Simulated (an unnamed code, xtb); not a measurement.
One start relaxed at several levels (xtb for GFN2-xTB, else the unnamed code in def2-TZVP; the unnamed code runs restricted): C4H6Si, drawn as [SiH3]C1=CC=C1.

```xyz
11

Si    -0.0047     1.4205    -1.1870
C     -0.0441     0.0030    -0.0156
C      0.0236    -1.5117     1.2417
C     -0.8808    -0.4128     0.9221
C      0.8716    -1.0810     0.3209
H     -1.3786     1.7705    -1.5766
H      0.6310     2.5744    -0.5344
H      0.7656     1.0446    -2.3816
H      0.0128    -2.3302     1.9488
H     -1.8365    -0.0745     1.2996
H      1.8401    -1.4029    -0.0379
```
Charge 0, spin multiplicity 1.

Bonds are judged by distance (1.2 times the sum of covalent radii, 1.32 for bridging hydrogen, 1.5 where pieces are held stiffly; atoms across a flat four-ring of two O, N, S or halogen bridges, and doubly bridged s-block atoms, are not joined).

| level | first stationary point | lowering from it (kcal/mol) | final structure | point group | C–C bonds (Å) | C–Si bonds (Å) | C–H bonds (Å) | lowest mode (cm⁻¹) | rough cost (core-s, shared machine) |
|---|---|---|---|---|---|---|---|---|---|
| GFN2-xTB | minimum | 0.0 | same bonds | Cs | 1.326 to 1.570 | 1.861 | 1.072 to 1.074 | 79 | - |
| B3LYP (VWN5)-D3(BJ) | minimum | 0.0 | same bonds | Cs | [?] | [?] | [?] | [?] | 400 |

### Question
Estimate the withheld B3LYP (VWN5)-D3(BJ) entries.

### Answer

- B3LYP (VWN5)-D3(BJ), C–C bonds (Å): 1.330 to 1.599
- B3LYP (VWN5)-D3(BJ), C–Si bonds (Å): 1.843
- B3LYP (VWN5)-D3(BJ), C–H bonds (Å): 1.080 to 1.082
- B3LYP (VWN5)-D3(BJ), lowest mode (cm⁻¹): 141

GFN2-xTB: Another start of this set ends 35.8 kcal/mol lower at this level (bonds 3 C–C, 6 C–H, 2 C–Si; C2v).
B3LYP (VWN5)-D3(BJ): Another start of this set ends 49.8 kcal/mol lower at this level (bonds 3 C–C, 6 C–H, 2 C–Si; C2v).
